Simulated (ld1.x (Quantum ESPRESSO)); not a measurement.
## promethium PAW: all-electron and pseudo phase curves

promethium (Pm), PAW, made with ld1.x (Quantum ESPRESSO) 7.5 (PBEsol, scalar-relativistic). Core [Kr] 4d10, reference 4f5 5s2 5p6 5d0 6s2 6p0. Waves: 5s (bound): rcut 2.25, rcutus 2.40 bohr; 6s (bound): rcut 2.25, rcutus 2.40 bohr; 5p (bound): rcut 2.20, rcutus 2.50 bohr; 6p (bound, empty): rcut 2.20, rcutus 2.50 bohr; 5d (bound, empty): rcut 2.40, rcutus 2.65 bohr; 5d channel at 1.95 Ry: rcut 2.40, rcutus 2.65 bohr; 4f (bound): rcut 1.45, rcutus 1.55 bohr; 4f channel at 0.15 Ry: rcut 1.45, rcutus 1.55 bohr. Local part: all-electron potential smoothed inside 1.25 bohr (lloc = -2). Core correction: a·sin(br)/r model core, default radius (core density twice the valence density). Augmentation charge: PSQ, inside the norm-conserving radii.

The phase is arctan(r·u′/u) with u = r·R(r), unwrapped; energies in Ry, scanned from -5 to 5 Ry. A pole is an energy at which the radial function vanishes at the test radius. The pseudo phase is shifted by a multiple of π to meet the all-electron one at the reference energy, and phase errors are pseudo minus all-electron; the curves can meet again beyond the range given. Levels narrower than the energy grid can be missing from the lists of poles. Where the grid stepped over a known ghost or core level, its pole and its step of π were put in at the level’s energy.

```tsv
channel	radius (bohr)	reference energy (Ry)	poles, all-electron	poles, pseudo	unbroken range about the reference energy with phases within 0.05 rad	phase error 1 Ry above the reference energy (rad)
s	2.92	-0.26	-3.00, 3.00	-3.00, -1.33, 3.04	above -1.3	+0.001
p	2.92	-0.09	-1.44, 4.33	-1.44, 3.96	below 5.0	-0.007
d	2.92	-0.13	0.81	0.81	the whole range	+0.000
f	2.92	-0.16	-0.10, 3.60	-0.10, 3.59	the whole range	-0.000
```

Note: ghost state, extra bound levels that the all-electron valence spectrum of the same l lacks: s at -18.1 eV (p not tested). A true bound ghost makes a file unfit for plane-wave use. Its overlap operator is not positive definite in a basis up to 400 Ry (lowest eigenvalue p -0.05), so the file is unfit for use: the generalised eigenproblem breaks down once the basis is large enough, and its test numbers describe a broken file.

Phases in the s channel:

| E (Ry) | all-electron | pseudo |
| --- | --- | --- |
| -5.00 | 1.393 | 4.535 |
| -4.74 | 1.386 | 4.527 |
| -4.48 | 1.376 | 4.518 |
| -4.22 | 1.364 | 4.506 |
| -3.96 | 1.348 | 4.489 |
| -3.70 | 1.321 | 4.462 |
| -3.44 | 1.256 | 4.398 |
| -3.18 | 0.453 | 3.594 |
| -2.92 | -1.641 | 1.500 |
| -2.66 | -1.729 | 1.413 |
| -2.40 | -1.767 | 1.375 |
| -2.14 | -1.795 | 1.347 |
| -1.88 | -1.822 | 1.320 |
| -1.62 | -1.851 | 1.290 |
| -1.36 | -1.886 | 1.255 |
| -1.10 | -1.931 | -1.931 |
| -0.84 | -1.992 | -1.992 |
| -0.58 | -2.082 | -2.081 |
| -0.32 | -2.224 | -2.224 |
| -0.06 | -2.478 | -2.478 |
| 0.20 | -2.947 | -2.946 |
| 0.46 | -3.578 | -3.577 |
| 0.72 | -4.032 | -4.031 |
| 0.98 | -4.278 | -4.276 |
| 1.24 | -4.417 | -4.415 |
| 1.50 | -4.505 | -4.503 |
| 1.76 | -4.565 | -4.563 |
| 2.02 | -4.609 | -4.607 |
| 2.28 | -4.644 | -4.642 |
| 2.54 | -4.672 | -4.670 |
| 2.80 | -4.696 | -4.693 |
| 3.06 | -4.717 | -4.714 |
| 3.32 | -4.737 | -4.733 |
| 3.58 | -4.755 | -4.751 |
| 3.84 | -4.774 | -4.768 |
| 4.10 | -4.792 | -4.786 |
| 4.36 | -4.812 | -4.803 |
| 4.62 | -4.834 | -4.823 |
| 4.88 | -4.858 | -4.844 |

Timing: the calculation behind this took 2.7 s of wall time on one thread (processor not recorded).
